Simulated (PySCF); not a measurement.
A PySCF script (with the pyscf-properties extension) for the NMR shieldings of SMILES FB(F)[C@@H]1C[CH2][Ge@@H]1[F], C₃H₆BF₃Ge, on a GFN2-xTB geometry:

```python
import basis_set_exchange as bse
import numpy as np
from pyscf import gto, dft
from pyscf.prop import nmr

atoms = """
F     3.017623   -0.140338    0.483657
B     1.864869   -0.429562   -0.093356
F     1.943578   -0.646061   -1.393663
C     0.526046   -0.439872    0.683951
C    -0.705033   -1.058073   -0.019167
C    -1.385680    0.143840   -0.703174
Ge   -0.362134    1.395963    0.486176
F     0.546139    2.620600   -0.413204
H     0.649875   -0.767453    1.714402
H    -0.429783   -1.834099   -0.732296
H    -1.371475   -1.496362    0.723553
H    -1.023550    0.279890   -1.722336
H    -2.471475    0.108741   -0.716251
H    -0.799678    2.262313    1.679543
"""
names = dict.fromkeys(["F", "B", "C", "Ge", "H"], "pcSseg-1")
basis = {el: gto.basis.parse(bse.get_basis(n, elements=[el], fmt="nwchem")) for el, n in names.items()}
mol = gto.M(atom=atoms, basis=basis, charge=0, verbose=0)
mf = dft.RKS(mol, xc="PBE0")
mf.grids.level = 2
mf.grids.alignment = dft.numint.BLKSIZE   # the property module wants whole blocks of grid points
mf.conv_tol = 1e-9
mf.kernel()

calc = nmr.RKS(mf)   # GIAO
C = mf.mo_coeff
Co = C[:, mf.mo_occ > 0]
resp = mf.gen_response(singlet=True, hermi=2)
def vind(x):   # induced exchange potential for any number of trial vectors
    d = np.einsum("pi,xij,qj->xpq", C, 2 * x.reshape(-1, C.shape[1], Co.shape[1]), Co, optimize=True)
    return np.einsum("xpq,pi,qj->xij", resp(d - d.transpose(0, 2, 1)), C, Co, optimize=True).ravel()
mo1, _ = nmr.rhf.solve_mo1(calc, with_cphf=vind)
sigma = calc.kernel(mo1)
for i, s in enumerate(sigma):   # ppm
    w = np.linalg.eigvalsh((s + s.T) / 2)
    print("%2d %-2s iso %8.1f  s11 %8.1f  s22 %8.1f  s33 %8.1f" % (i, mol.atom_pure_symbol(i), w.mean(), *w))
```

Q: What does it print?

A: 
```
 0 F  iso    248.5  s11     89.3  s22    294.6  s33    361.6
 1 B  iso     72.0  s11     43.9  s22     81.0  s33     91.3
 2 F  iso    251.2  s11     75.9  s22    296.2  s33    381.5
 3 C  iso    143.6  s11     92.4  s22    161.9  s33    176.5
 4 C  iso    165.9  s11    153.1  s22    168.9  s33    175.6
 5 C  iso    143.5  s11     91.7  s22    163.0  s33    175.7
 6 Ge iso   1217.8  s11   1125.0  s22   1178.8  s33   1349.7
 7 F  iso    355.6  s11    300.9  s22    361.1  s33    404.8
 8 H  iso     28.9  s11     24.6  s22     27.3  s33     34.9
 9 H  iso     29.4  s11     25.3  s22     27.1  s33     35.9
10 H  iso     29.7  s11     25.6  s22     27.6  s33     35.7
11 H  iso     28.5  s11     25.4  s22     26.9  s33     33.1
12 H  iso     29.1  s11     24.1  s22     26.5  s33     36.7
13 H  iso     24.7  s11     17.7  s22     20.5  s33     35.8
```

These numbers come from an equivalent density-fitted implementation of the same equations, which agrees with the script to about 0.01 ppm for H and up to a few tenths of a ppm for heavy atoms, so last digits may differ.

Relativistic effects, spin–orbit coupling among them, are left out; they matter for Ge and for the light atoms bonded to it.

Size and cost of the density-fitted run: 190 basis functions, 61 s wall time on 1 thread of an Arm Neoverse N1, shared host; peak memory 0.99 GiB.
